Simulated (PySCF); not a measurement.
Atom-mapped SMILES (the numbers label the heavy atoms): `[CH3:1][C:2](=[O:3])[C:4]1=[CH:5][GeH2:6][CH:7]=[CH:8]1` (H(Xn): hydrogen on atom n).

Geometry: PBE0-D3(BJ)/def2-SVP; GIAO absolute shieldings from PySCF 2.14.0 with density-fitted response routines, gas phase, non-relativistic, averaged over equivalent atoms.

At PBE0/pcSseg-1 (200 basis functions, 39 s wall time on 1 thread of an Arm Neoverse V2, shared host):
```tsv
atoms	σ (ppm)
C2	-8.8
C4	23.7
C8	31.6
C5	34.7
C7	46.2
C1	154.1
O3	-321.6
Ge6	1474.7
H(C5)	23.41
H(C8)	23.87
H(C7)	24.68
H(Ge6)	26.47
H(C1)	28.93
```

Question: Estimate the result of repeating the calculation with KT3/pcSseg-1.

Answer: 
```
 atoms  σ at KT3/pcSseg-1  change
    C2                5.2   +14.0
    C4               33.8   +10.1
    C8               42.2   +10.6
    C5               48.8   +14.1
    C7               57.8   +11.6
    C1              153.6    -0.5
    O3             -266.1   +55.5
   Ge6             1478.4    +3.7
 H(C5)              23.84   +0.43
 H(C8)              24.11   +0.24
 H(C7)              25.04   +0.36
H(Ge6)              26.71   +0.24
 H(C1)              29.06   +0.13
```

The largest change is at O3 (ketone oxygen). Cost: 200 basis functions, 38 s wall time on 1 thread of an Arm Neoverse V2, shared host. The order of the carbon signals is the same at both levels.

Relativistic effects, spin–orbit coupling among them, are left out; they matter for Ge and for the light atoms bonded to it.
